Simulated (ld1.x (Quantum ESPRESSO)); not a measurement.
**Cl (Z = 17): PAW pseudisation with revPBE, non-relativistic reference atom.**

chlorine (Cl), PAW, made with ld1.x (Quantum ESPRESSO) 7.5 (revPBE, non-relativistic). Core [Ne], reference 3s1.5 3p5.5. Waves: 3s (bound): rcut 0.80, rcutus 1.05 bohr; 3s channel at -1.15 Ry: rcut 0.80, rcutus 1.05 bohr; 3p (bound): rcut 1.35, rcutus 1.40 bohr; 3p channel at 0.75 Ry: rcut 1.35, rcutus 1.40 bohr. Local part: all-electron potential smoothed inside 1.35 bohr (lloc = -1). Core correction: a·sin(br)/r model core, default radius (ld1.x builds one for every PAW set, though the input has nlcc=.false.). Augmentation charge: PSQ, inside the norm-conserving radii.

All-electron outer shells of the reference configuration (revPBE, non-relativistic, ld1.x):

```tsv
shell	level (eV)	outermost node (bohr)	outermost maximum (bohr)
2p	-192.18	–	0.30
3s	-20.83	0.56	1.29
3p	-8.85	0.53	1.43
```

Question: Is a potential produced?

Answer: No. ld1.x (Quantum ESPRESSO) 7.5 stopped with "run_pseudo: Errors in PS-KS equation": the pseudo-atom solver did not find the valence states with the expected number of nodes, which is the usual sign of a ghost state. Before that it printed "Warning: n=1, l=0 expected 0 nodes, found 1".

Timing: the run behind this lasted 0.38 s of wall time on one thread (processor not recorded).
